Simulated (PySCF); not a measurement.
# NMR data sheet: C$_{5}$H$_{8}$O$_{2}$

| Quantity | Value |
| --- | --- |
| Formula | C5H8O2 |
| SMILES | COC(=O)C1CC1 |
| InChI | InChI=1S/C5H8O2/c1-7-5(6)4-2-3-4/h4H,2-3H2,1H3 |
| Point group of the computed structure | C1 |
| Degrees of unsaturation | 2 |
| Carbon signals | 4 |
| Proton signals | 4 |

Molfile (atoms numbered from 1):
```
C5H8O2
     RDKit          3D

 15 15  0  0  0  0  0  0  0  0999 V2000
    2.7157    0.4667    0.0546 C   0  0  0  0  0  0  0  0  0  0  0  0
    1.5543   -0.3064    0.3336 O   0  0  0  0  0  0  0  0  0  0  0  0
    0.4001    0.2275   -0.0905 C   0  0  0  0  0  0  0  0  0  0  0  0
    0.3291    1.2831   -0.6665 O   0  0  0  0  0  0  0  0  0  0  0  0
   -0.7469   -0.6401    0.2407 C   0  0  0  0  0  0  0  0  0  0  0  0
   -1.9137   -0.6263   -0.7134 C   0  0  0  0  0  0  0  0  0  0  0  0
   -2.0411    0.0448    0.6012 C   0  0  0  0  0  0  0  0  0  0  0  0
    2.6438    1.4514    0.5183 H   0  0  0  0  0  0  0  0  0  0  0  0
    3.5519   -0.0903    0.4714 H   0  0  0  0  0  0  0  0  0  0  0  0
    2.8425    0.5956   -1.0213 H   0  0  0  0  0  0  0  0  0  0  0  0
   -0.5029   -1.5680    0.7394 H   0  0  0  0  0  0  0  0  0  0  0  0
   -2.4232   -1.5676   -0.8726 H   0  0  0  0  0  0  0  0  0  0  0  0
   -1.8019    0.0043   -1.5857 H   0  0  0  0  0  0  0  0  0  0  0  0
   -2.6394   -0.4231    1.3721 H   0  0  0  0  0  0  0  0  0  0  0  0
   -2.0171    1.1267    0.6142 H   0  0  0  0  0  0  0  0  0  0  0  0
  1  2  1  0
  2  3  1  0
  3  4  2  0
  3  5  1  0
  5  6  1  0
  6  7  1  0
  7  5  1  0
  1  8  1  0
  1  9  1  0
  1 10  1  0
  5 11  1  0
  6 12  1  0
  6 13  1  0
  7 14  1  0
  7 15  1  0
M  END
```

[PySCF: σ from GIAO-B97-2/pcSseg-2; coordinates at the PBE0-D3(BJ)/def2-TZVP level; no solvent model; rapidly exchanging positions averaged; one conformer; non-relativistic]

δ = σ(ref) − σ, references computed at the same level: TMS for 1H, 13C; 17O vs H2O.

```tsv
carbon	δC, type	δH (multiplicity)	HMBC from (2–3 bonds)	span of the C tensor (ppm)
C1	54.8, CH3	3.61 (s)	–	77
C3	183.3, C	–	H8/H9/H10, H11, H13/H15, H12/H14	158
C5	14.8, CH	1.53 (m)	H13/H15, H12/H14	88
C6/C7	11.6, CH2	H12 0.71 (m); H13 1.00 (m)	H11, H13/H15, H12/H14	57
```

Other nuclei:
```json
{"atoms": "O4", "nucleus": "17O", "environment": "ester carbonyl oxygen", "δ (ppm)": "370.8", "σ (ppm)": "-43.1"}
{"atoms": "O2", "nucleus": "17O", "environment": "ester alkoxy oxygen", "δ (ppm)": "185.6", "σ (ppm)": "142.0"}
```

Carbon types of the structure: 1 × C, 1 × CH, 2 × CH2, 1 × CH3, which accounts for all hydrogens. δC 183.3: ester carbonyl carbon; lone-pair donation from the attached heteroatom keeps it upfield of a ketone carbonyl. δC 54.8: methyl carbon bonded to O; pulled downfield by the heteroatom. δC 14.8, 11.6: three-membered-ring carbon; carbons of three-membered rings are unusually shielded. δH 3.61: hydrogen on a methyl carbon bonded to O; its carbon carries O, hence the downfield position. δH 1.53, 1.00, 0.71: hydrogen on a three-membered-ring carbon; cyclopropane-type protons are shielded by the ring.

Shifts are as computed. Against solution values, carbons near 30 ppm lie about +3 ppm off and those near 130 ppm about +7 ppm. Of 1211 compounds with measured shifts, 218 miss one by over three times the rms of a fit or turn the order of signals round; such compounds aren't used in these exercises. Unscaled 17O shifts of doubly bonded oxygen tend to come out too high, by tens of ppm or more. Experimental scales use liquid or dissolved standards, which lie at an offset from isolated H2O (liquid H2O: subtract about 36 ppm). Multiplicities follow the n + 1 count of equivalent neighbours, as no J values were calculated; m marks all less simple cases, F and P coupling included.

Time and hardware: the B97-2/pcSseg-2 NMR shielding run behind this (15 atoms in its input) took 63 s on one thread of Arm Neoverse V2, with a peak memory of 1.5 GiB. The host was shared with other jobs.
